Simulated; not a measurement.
Program: an electronic-structure code. Geometries: PBE0-D4/def2-TZVP. ΔE: electronic, gas phase. CBS: MP2 limit from def2 TZ/QZ plus the TZ coupled-cluster correction, frozen cores. This one scheme is used for every species. For Ga outer-core shells are correlated without core-valence functions, which leaves a few kJ/mol of doubt a bond. Scalar relativity is left out up to krypton. One conformer a species, not always the lowest.

Consider the formal exchange of groups at a Ga–C bond: `[OH][Ga]([F])[CH2][SiH3]` + `OF` → `[OH][Ga]([OH])[F]` + `FC[SiH3]`.

`[OH][Ga]([F])[CH2][SiH3]`:

Z-matrix (Å, degrees):
```
C
Si 1 1.872
Ga 1 1.945 2 113.8
H 1 1.093 2 110.3 3 -120.8
H 1 1.094 2 108.9 3 120.6
H 2 1.488 1 109.5 3 -60.8
H 2 1.487 1 111.4 3 179.1
H 2 1.487 1 110.3 3 58.2
F 3 1.751 1 119.7 2 -111.4
O 3 1.775 1 129.5 2 68.2
H 10 0.959 3 114.4 1 -1.6
```

`OF`:

Cartesian coordinates in Å:
```
O 0.088 -0.171 -0.489
F -0.913 -0.060 0.493
H 0.824 0.231 -0.003
```

`[OH][Ga]([OH])[F]`:

```xyz
6

O     0.724    1.102    0.727
Ga   -0.244   -0.240    0.103
O    -0.174   -0.785   -1.571
F    -1.324   -1.076    1.186
H     0.574    1.276    1.660
H     0.443   -0.277   -2.104
```

`FC[SiH3]`:

Z-matrix (Å, degrees):
```
C
Si 1 1.895
F 1 1.391 2 110.4
H 1 1.095 2 111.2 3 120.0
H 1 1.095 2 111.2 3 -120.0
H 2 1.484 1 110.0 3 60.5
H 2 1.484 1 110.0 3 -60.5
H 2 1.488 1 107.8 3 180.0
```

```
                   species  CCSD(T)/def2-TZVPP energy (Eh)
`[OH][Ga]([F])[CH2][SiH3]`                     -2429.12536
                      `OF`                      -175.34172
       `[OH][Ga]([OH])[F]`                     -2174.79014
                `FC[SiH3]`                      -429.80942
```

Question: Work out ΔE.

Answer: ΔE = (-2174.79014) + (-429.80942) − (-2429.12536) − (-175.34172) = -0.13248 Eh = -347.8 kJ/mol. CCSD(T)/CBS gives -348.3 kJ/mol.

Largest T1 diagnostic among the species: 0.014.

From PBE to PBE0 (25 % exact exchange), in def2-TZVPP and without D4, ΔE moves by −16.2 kJ/mol. In def2-TZVPP, CCSD(T) changes the Hartree–Fock value by +49.1 kJ/mol (the triples alone add +8.6 kJ/mol) and MP2 changes it by +31.7 kJ/mol. The D4 term adds +7.4 kJ/mol with B3LYP and +4.3 kJ/mol with PBE0; it sums over pairs of atoms, weighted by their polarisabilities, and B3LYP, whose exchange is more repulsive, gets the larger term.

B3LYP here is the variant with VWN-RPA as its local correlation; programs differ in this.

Wall-clock times of runs on species here (3 to 11 atoms): PBE0-D4/def2-TZVPP single point (4 runs), 0.3 to 5.5 s each on 2 to 4 threads; CCSD(T)/def2-TZVPP single point (4 runs), 1 s to 5.1 min each on 2 to 4 threads; PBE0-D4/def2-TZVP relaxation (4 runs), 2.3 s to 2.6 min each on 2 to 4 threads; PBE0-D4/def2-TZVP vibrational analysis (3 runs), 3.3 s to 1.8 min each on 2 threads. They ran on AMD EPYC 7R13 or Arm Neoverse V2 (where recorded). Some hosts were shared, and the program was a development build.
